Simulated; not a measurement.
Reactions of CH4TeZn (`[CH3][Zn][TeH]`).

Computed with an electronic-structure code on PBE0-D4/def2-TZVP structures; ΔE is electronic, products minus reactants. CCSD(T)/CBS is the MP2 limit (def2-TZVPP, def2-QZVPP) plus CCSD(T) − MP2 in def2-TZVPP, frozen cores. This one scheme is used for every species. Functionals use def2-TZVPP. Elements past krypton have def2 core potentials. For Br, Se, Te outer-core shells are correlated without core-valence functions, which leaves a few kJ/mol of doubt a bond. Scalar relativity is left out up to krypton. One conformer a species, not always the lowest.

| reaction | CCSD(T)/CBS(def2) (kcal/mol) |
| --- | --- |
| `[CH3][Zn][TeH]` + HBr → `[CH3][Zn][Br]` + H₂Te | -8.1 |
| `[CH3][Zn][TeH]` + `CCCS` → `[CH3][Zn][CH2]S` + `CC[TeH]` | 35.0 |
| `[CH3][Zn][TeH]` + PH₃ → `P[TeH]` + `[CH3][ZnH]` | 24.4 |
| `[CH3][Zn][TeH]` + `C#C` → `C#C[TeH]` + `[CH3][ZnH]` | 38.1 |
| `[CH3][Zn][TeH]` + `FC(F)(F)[SeH]` → `[CH3][Zn][Se]C(F)(F)F` + H₂Te | ? |
| `[CH3][Zn][TeH]` + `N=CS` → `N=C(S)[TeH]` + `[CH3][ZnH]` | 38.8 |
| `[CH3][Zn][TeH]` + `N[SiH2][AlH2]` → `N[SiH2][AlH][TeH]` + `[CH3][ZnH]` | 0.9 |
| `[CH3][Zn][TeH]` + `C#CO` → `C#C[O][Zn][CH3]` + H₂Te | ? |
| `[CH3][Zn][TeH]` + CH₃OH → `C[O][Zn][CH3]` + H₂Te | ? |
| `[CH3][Zn][TeH]` + `N=C(S)CO` → `[CH3][Zn][CH2]O` + `N=C(S)[TeH]` | 46.4 |

Problem. Fill in the missing values. (Best estimate.)

Solution. The program gave: `[CH3][Zn][TeH]` + `FC(F)(F)[SeH]` → `[CH3][Zn][Se]C(F)(F)F` + H₂Te: +1.2 kcal/mol; `[CH3][Zn][TeH]` + `C#CO` → `C#C[O][Zn][CH3]` + H₂Te: +10.4 kcal/mol; `[CH3][Zn][TeH]` + CH₃OH → `C[O][Zn][CH3]` + H₂Te: +21.5 kcal/mol.

Largest T1 diagnostic: 0.016, for `C#C[O][Zn][CH3]`.

Wall-clock times of runs on species here (2 to 12 atoms): PBE0-D4/def2-TZVPP single point (24 runs), 0.25 to 14 s each on 2 to 4 threads; PBE0-D4/def2-TZVP vibrational analysis (18 runs), 1.5 s to 3.2 min each on 2 to 4 threads, plus one NVIDIA H100 GPU for 3 of the runs. They ran on various AMD EPYC, Arm Neoverse and Intel Xeon processors (where recorded). Some hosts and some GPUs were shared, and the program was a development build.
